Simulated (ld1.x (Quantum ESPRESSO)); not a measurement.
Am TM: all-electron and pseudo phase curves

* Element: americium (Am)
* Generator: ld1.x (Quantum ESPRESSO) 7.5
* Type: norm-conserving Troullier–Martins (Kleinman–Bylander form)
* Functional: PBEsol
* Relativity: scalar-relativistic
* Frozen core: [Xe] 4f14 5d10
* Valence charge: 17
* Reference configuration: 5f7 6s2 6p6 6d0 7s0.5 7p0 (charge +1.5)
* Partial waves: 6p (bound): rc 1.85 bohr; 6d (bound, empty): rc 2.90 bohr; 5f (bound): rc 1.70 bohr; 6s (bound): rc 2.15 bohr
* Local potential: the s channel
* Core correction: none

Occupied shells without a wave of their own: 7s. They enter only through the test configuration that unscreens the potential.

The phase is arctan(r·u′/u) with u = r·R(r), unwrapped; energies in Ry, scanned from -6 to 5 Ry. A pole is an energy at which the radial function vanishes at the test radius. The pseudo phase is shifted by a multiple of π to meet the all-electron one at the reference energy, and phase errors are pseudo minus all-electron; the curves can meet again beyond the range given. Levels narrower than the energy grid can be missing from the lists of poles.

**Question.** For each channel, where are the poles, and over which energies does the pseudopotential scatter like the atom?

**Answer.**

```
channel  radius (bohr)  reference energy (Ry)  poles, all-electron      poles, pseudo  unbroken range about the reference energy with phases within 0.05 rad  phase error 1 Ry above the reference energy (rad)
      s           3.17                  -4.47          -4.44, 1.14  -4.44, 0.17, 4.88                                                             below -1.8                                             -0.002
      p           3.17                  -2.41          -2.27, 2.80        -2.27, 2.27                                                             below -0.4                                             -0.004
      d           3.17                  -0.72                 0.04         0.03, 4.53                                                              below 1.4                                             -0.004
      f           3.17                  -0.91          -0.84, 2.83        -0.84, 2.65                                                              below 0.4                                             -0.018
```

The potential misses its own reference levels by up to 1.7 eV, so it is not fit for use.

Phases in the d channel:

```csv
E (Ry),all-electron,pseudo
-6.00,1.431,1.431
-5.74,1.428,1.428
-5.48,1.424,1.424
-5.22,1.419,1.419
-4.96,1.415,1.414
-4.70,1.409,1.409
-4.44,1.403,1.403
-4.18,1.397,1.396
-3.92,1.389,1.389
-3.66,1.380,1.380
-3.40,1.370,1.370
-3.14,1.358,1.358
-2.88,1.344,1.344
-2.62,1.326,1.326
-2.36,1.303,1.302
-2.10,1.271,1.271
-1.84,1.226,1.225
-1.58,1.152,1.151
-1.32,1.009,1.008
-1.06,0.632,0.630
-0.80,-0.468,-0.468
-0.54,-1.206,-1.206
-0.28,-1.442,-1.443
-0.02,-1.553,-1.555
0.24,-1.623,-1.627
0.50,-1.678,-1.684
0.76,-1.729,-1.739
1.02,-1.784,-1.801
1.28,-1.853,-1.885
1.54,-1.954,-2.021
1.80,-2.125,-2.293
2.06,-2.482,-2.950
2.32,-3.221,-3.823
2.58,-3.921,-4.237
2.84,-4.247,-4.416
3.10,-4.404,-4.513
3.36,-4.493,-4.575
3.62,-4.551,-4.618
3.88,-4.593,-4.651
4.14,-4.625,-4.678
4.40,-4.650,-4.702
4.66,-4.671,-4.723
4.92,-4.689,-4.744
```

The calculation behind this took 7.3 s (wall time) on one thread (processor not recorded).
